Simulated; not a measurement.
Reaction (redistribution): `[SiH3][O][Cd][O][SiH3]` + `[CH3][Al]([Cl])[Br]` → `[SiH3][O][Cd][Br]` + `[CH3][Al]([Cl])[O][SiH3]`

Isolated molecules relaxed with PBE0-D4/def2-TZVP; ΔE leaves out vibrations. CBS: MP2 limit from def2 TZ/QZ plus the TZ coupled-cluster correction, frozen cores. def2 core potentials past Kr. For Br, Cd outer-core shells are correlated without core-valence functions, which leaves a few kJ/mol of doubt a bond. Scalar relativity is left out up to krypton. Each species was taken in one conformer, which may not be the lowest.

`[SiH3][O][Cd][O][SiH3]`:

Cartesian coordinates in Å:
```
Si 1.240 -1.274 2.608
O -0.165 -0.669 2.055
Cd -0.801 -0.066 0.318
O -1.615 0.523 -1.350
Si -1.067 1.288 -2.677
H 2.377 -0.332 2.385
H 1.598 -2.556 1.931
H 1.115 -1.527 4.068
H 0.041 0.535 -3.336
H -0.539 2.648 -2.356
H -2.185 1.431 -3.647
```

`[CH3][Al]([Cl])[Br]`:

Z-matrix (Å, degrees):
```
C
Al 1 1.929
H 1 1.091 2 111.8
H 1 1.094 2 110.3 3 121.0
H 1 1.094 2 110.3 3 -121.0
Cl 2 2.091 1 121.0 3 179.9
Br 2 2.249 1 122.4 3 -0.1
```

`[SiH3][O][Cd][Br]`:

Cartesian coordinates in Å:
```
Si -0.763 -0.841 0.593
O 0.695 -0.167 0.340
Cd 1.403 1.249 -0.810
Br 2.377 2.957 -2.164
H -0.633 -1.905 1.623
H -1.763 0.160 1.069
H -1.316 -1.453 -0.652
```

`[CH3][Al]([Cl])[O][SiH3]`:

```xyz
11

C     0.639    1.670   -1.588
Al   -0.264    0.102   -0.920
Cl   -1.526   -1.020   -2.164
O    -0.085   -0.433    0.661
Si   -0.265   -1.357    1.989
H     1.242    2.150   -0.815
H     1.293    1.411   -2.425
H    -0.083    2.400   -1.966
H     1.020   -1.405    2.735
H    -0.659   -2.743    1.622
H    -1.312   -0.775    2.870
```

```tsv
species	MP2/CBS(def2) energy (Eh)
`[SiH3][O][Cd][O][SiH3]`	-899.85825
`[CH3][Al]([Cl])[Br]`	-3315.05895
`[SiH3][O][Cd][Br]`	-3107.15114
`[CH3][Al]([Cl])[O][SiH3]`	-1107.81028
```

Question: Work out ΔE.

Answer: ΔE = (-3107.15114) + (-1107.81028) − (-899.85825) − (-3315.05895) = -0.04422 Eh = -27.7 kcal/mol. CCSD(T)/CBS gives -28.4 kcal/mol.

Largest T1 diagnostic among the species: 0.015.

Leaving LDA and LC-ωPBE aside and taking each functional with its dispersion term where it has one, the values, not all of them listed here, spread over 6.4 kcal/mol, from BHLYP-D4 to revPBE-D4. From BLYP to BHLYP (50 % exact exchange), in def2-TZVPP and without D4, ΔE moves by −4.2 kcal/mol. In def2-TZVPP, CCSD(T) changes the Hartree–Fock value by +7.2 kcal/mol (the triples alone add +1.1 kcal/mol) and MP2 changes it by +7.9 kcal/mol.

Wall-clock times of runs on species here (7 to 11 atoms): revPBE-D4/def2-TZVPP single point (4 runs), 2.1 to 3.6 s each on 2 to 4 threads, plus one NVIDIA H100 GPU for one of the runs; PBE0-D4/def2-TZVPP single point (4 runs), 2.5 to 6.5 s each on 2 to 4 threads, plus one NVIDIA H100 GPU for one of the runs; PBE0-D4/def2-TZVP relaxation (4 runs), 33 s to 2.9 min each on 2 to 4 threads, plus one NVIDIA H100 GPU for one of the runs; PBE0-D4/def2-TZVP vibrational analysis (4 runs), 1.9 to 3.7 min each on 2 to 4 threads, plus one NVIDIA H100 GPU for one of the runs. They ran on AMD EPYC 7R13 or Arm Neoverse V1 (where recorded). Some hosts and some GPUs were shared, so the times are rough. The program was a development build.
